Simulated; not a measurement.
## Match the barriers

Saddle point of C2H6BFO, closed shell (C₂H₆BFO ([CH3][O][B]([CH3])[F]) → CH₂BF ([CH2][B][F]) + CH₄O ([CH3][OH]) (still joined by a long B–O bond); bonds formed: O2–H5; bonds broken: C4–H5; bonds weakened to dative contacts: B1–O2), PBE0-D4/def2-TZVP structure:

```json
{"atom": "B1", "x (Å)": "-0.0447", "y (Å)": "0.7003", "z (Å)": "-0.8721"}
{"atom": "O2", "x (Å)": "0.7390", "y (Å)": "0.2230", "z (Å)": "0.3481"}
{"atom": "C3", "x (Å)": "0.9643", "y (Å)": "-1.1690", "z (Å)": "0.5970"}
{"atom": "C4", "x (Å)": "-1.3648", "y (Å)": "1.0160", "z (Å)": "-0.3562"}
{"atom": "H5", "x (Å)": "-0.1737", "y (Å)": "0.7980", "z (Å)": "0.7242"}
{"atom": "F6", "x (Å)": "0.6937", "y (Å)": "0.9100", "z (Å)": "-1.9492"}
{"atom": "H7", "x (Å)": "1.5415", "y (Å)": "-1.5721", "z (Å)": "-0.2354"}
{"atom": "H8", "x (Å)": "0.0136", "y (Å)": "-1.6991", "z (Å)": "0.6810"}
{"atom": "H9", "x (Å)": "1.5325", "y (Å)": "-1.2650", "z (Å)": "1.5209"}
{"atom": "H10", "x (Å)": "-2.0522", "y (Å)": "1.7253", "z (Å)": "-0.8018"}
{"atom": "H11", "x (Å)": "-1.8489", "y (Å)": "0.3327", "z (Å)": "0.3434"}
```

Computed with an electronic-structure code (basis: def2-TZVPP, with def2-QZVPP for the basis limit); correlated methods freeze the cores. Extrapolation: Hartree–Fock as exp(−7.88 √X), correlation as X^−2.97. Four methods, as single points on the PBE0-D4 structures, gave these electronic barriers from the start structure: 3.376, 3.578, 3.725, 4.359 eV.

The methods were, in alphabetical order, CCSD(T), HF, PBE-D4, r2SCAN-D4. Which gave which? (A judgement: the text doesn't fix the answer.)

By the calculation: PBE-D4 3.376; r2SCAN-D4 3.578; CCSD(T) 3.725; HF 4.359 eV. For comparison, CCSD(T) at an estimated basis limit (MP2 extrapolated from triple and quadruple zeta, plus CCSD(T) − MP2 in triple zeta) gives 3.721 eV.

T1 diagnostic: at most 0.013. The start structure is not quite a true minimum (one mode of 30i cm⁻¹).

Labels in which every atom is bracketed show which atoms are joined, not bond orders.

For scale, one of the runs: CCSD(T)/def2-TZVPP, 239 basis functions, launched by `dft run in.yaml --threads 4 --pin off --events-out ev --progress --plain --max-ram 9574MiB`. The run took 2.2 min on 4 CPU threads of an Arm Neoverse V2 (shared host), with 4.9 GiB of host memory at its peak.
